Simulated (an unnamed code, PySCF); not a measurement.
Bi(Br)2(Me) (CH3BiBr2), SMILES [CH3][Bi]([Br])[Br].

The structure is a stationary point at PBE-D3(BJ)/def2-SVP. The structure was generated by enumeration; whether it is a known compound was not checked. The def2 effective core potentials stand for the cores of Bi; spin–orbit coupling is left out.

Vertical ionisation energy (IE) and electron affinity (EA) in eV. Rows of orbital energies are one-electron estimates. Where ΔSCF, EOM or ADC give a negative EA the extra electron is unbound and the value depends on the basis.

| level | IE | EA |
|---|---|---|
| −ε(HOMO), −ε(LUMO), PBE0/def2-TZVP (PySCF) | 7.57 | 2.41 |
| −ε(HOMO), −ε(LUMO), PBE/def2-TZVP (PySCF) | ? | ? |
| ΔSCF, PBE/def2-SVPD (unnamed code), final states of multiplicity 2 and 2 | 9.03 | 0.94 |

**Question.** What belongs in the gaps? (The exact figures need the calculation; the answer reports its results.)

**Answer.** 
- −ε(HOMO), −ε(LUMO), PBE/def2-TZVP (PySCF), IE: 6.46
- −ε(HOMO), −ε(LUMO), PBE/def2-TZVP (PySCF), EA: 3.09

**Question.** What vertical singlet–triplet gap does ΔSCF give with PBE/def2-SVPD (unnamed code)? (The exact figures need the calculation; the answer reports its results.)

**Answer.** 3.25 eV (triplet above singlet where positive).
